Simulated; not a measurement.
Values are calculated unless marked as measured or tabulated.
All-electron atom: Mt I in [Rn] 5f14 6d7 7s1 7d1 (a chosen configuration; the ground configuration is not known). Level of theory: Dirac Kohn-Sham, exchange-only LDA, spin-unpolarised, spherical densities, point nucleus; open shells are shared between the two j in proportion to 2j + 1 (a radial shooting solver on a logarithmic mesh with Libxc functionals).

Normalised radial functions P(r) = r R(r) (large component), r in bohr:

r	7s1/2	6d3/2	6d5/2
0.000662	0.0389	0.0000	0.0000
0.0009489	0.0462	0.0001	0.0000
0.00136	0.0537	0.0001	0.0000
0.001965	0.0605	0.0003	0.0001
0.002817	0.0645	0.0006	0.0002
0.004037	0.0630	0.0014	0.0006
0.005787	0.0519	0.0031	0.0015
0.008294	0.0272	0.0069	0.0039
0.01189	-0.0123	0.0152	0.0096
0.01704	-0.0594	0.0324	0.0227
0.02462	-0.0911	0.0660	0.0503
0.03529	-0.0689	0.1187	0.0969
0.05058	0.0231	0.1783	0.1557
0.0725	0.1199	0.1933	0.1835
0.1039	0.0790	0.0832	0.1016
0.1489	-0.1104	-0.1475	-0.1081
0.2135	-0.1459	-0.2652	-0.2499
0.3084	0.1358	0.0008	-0.0431
0.4421	0.1993	0.3695	0.3215
0.6337	-0.2017	0.2275	0.2607
0.9083	-0.3296	-0.3758	-0.2777
1.302	0.1658	-0.7965	-0.7253
1.866	0.6633	-0.7475	-0.7497
2.675	0.6724	-0.4474	-0.4955
3.864	0.3524	-0.1711	-0.2153
5.539	0.0986	-0.0395	-0.0590
7.939	0.0130	-0.0046	-0.0088
11.38	0.0006	-0.0002	-0.0006
16.31	0.0000	0.0000	0.0000
23.38	0.0000	0.0000	0.0000
33.51	0.0000	0.0000	0.0000

7s1/2: eigenvalue -12.271 eV, 6 radial nodes at r = 0.0108, 0.0470, 0.122, 0.264, 0.540, 1.18 bohr, <r> = 2.58 bohr, 90 % of the charge inside 3.74 bohr. 6d3/2: eigenvalue -11.790 eV, 3 radial nodes at r = 0.120, 0.308, 0.735 bohr, <r> = 1.85 bohr, 90 % of the charge inside 2.81 bohr. 6d5/2: eigenvalue -9.479 eV, 3 radial nodes at r = 0.126, 0.321, 0.768 bohr, <r> = 2.00 bohr, 90 % of the charge inside 3.07 bohr.

The calculation behind this took 0.33 s on one thread (processor not recorded).
